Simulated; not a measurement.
Th LVII, configuration [Ar] 3d10 4s1.75 4p4 5s0.25 (fractional occupations, a model configuration).

Method: Dirac Kohn-Sham, PBE, spin-unpolarised, spherical densities, finite nucleus; open shells fill j = l - 1/2 first; Fermi nuclear charge, rms radius 5.7848 fm; computed with a radial shooting solver on a logarithmic mesh with Libxc functionals.

Energy parts (eV):
part                       energy
total                  -653882.43
kinetic                 804104.57
electron-nucleus      -1564510.25
Hartree                 115561.95
exchange-correlation     -9038.70

Orbitals (lengths in bohr, moments of r in powers of bohr; <r^-3> diverges for s and p1/2; r(max) is where P^2 peaks; r(90%) holds 90 % of the orbital's charge):
1s1/2: occ. 2; eigenvalue (eV) -112861.8; r(90%) 0.0261; r(max) 0.008453; <r^2> 0.0002787; small-component weight 1.21e-01
2s1/2: occ. 2; eigenvalue (eV) -23483.27; r(90%) 0.0922; r(max) 0.05018; <r^2> 0.004108; small-component weight 2.85e-02
2p1/2: occ. 2; eigenvalue (eV) -22772.22; r(90%) 0.0800; r(max) 0.03599; <r^2> 0.002840; small-component weight 2.86e-02
2p3/2: occ. 4; eigenvalue (eV) -19330.03; <r^-3> 32740; r(90%) 0.0931; r(max) 0.04464; <r^2> 0.003999; small-component weight 2.44e-02
3s1/2: occ. 2; eigenvalue (eV) -8113.675; r(90%) 0.221; r(max) 0.1404; <r^2> 0.02580; small-component weight 1.00e-02
3p1/2: occ. 2; eigenvalue (eV) -7797.088; r(90%) 0.212; r(max) 0.1300; <r^2> 0.02313; small-component weight 9.98e-03
3p3/2: occ. 4; eigenvalue (eV) -6978.553; <r^-3> 8401; r(90%) 0.235; r(max) 0.1467; <r^2> 0.02874; small-component weight 8.82e-03
3d3/2: occ. 4; eigenvalue (eV) -6483.567; <r^-3> 1494; r(90%) 0.210; r(max) 0.1127; <r^2> 0.02144; small-component weight 8.65e-03
3d5/2: occ. 6; eigenvalue (eV) -6313.044; <r^-3> 1167; r(90%) 0.216; r(max) 0.1171; <r^2> 0.02292; small-component weight 8.35e-03
4s1/2: occ. 1.75; eigenvalue (eV) -3913.260; r(90%) 0.423; r(max) 0.2963; <r^2> 0.1005; small-component weight 4.53e-03
4p1/2: occ. 2; eigenvalue (eV) -3773.093; r(90%) 0.420; r(max) 0.2902; <r^2> 0.09773; small-component weight 4.46e-03
4p3/2: occ. 2; eigenvalue (eV) -3494.316; <r^-3> 2971; r(90%) 0.452; r(max) 0.3161; <r^2> 0.1141; small-component weight 4.08e-03
5s1/2: occ. 0.25; eigenvalue (eV) -2298.478; r(90%) 0.698; r(max) 0.5221; <r^2> 0.2832; small-component weight 2.54e-03

The highest occupied level is 5s1/2 at -2298.5 eV. The density falls to 0.001 e/bohr^3 at r = 0.95 bohr. The electron density at the nucleus is 5.221e+06 e/bohr^3.

Cost: the calculation behind this took 0.1 s on one thread (processor not recorded).
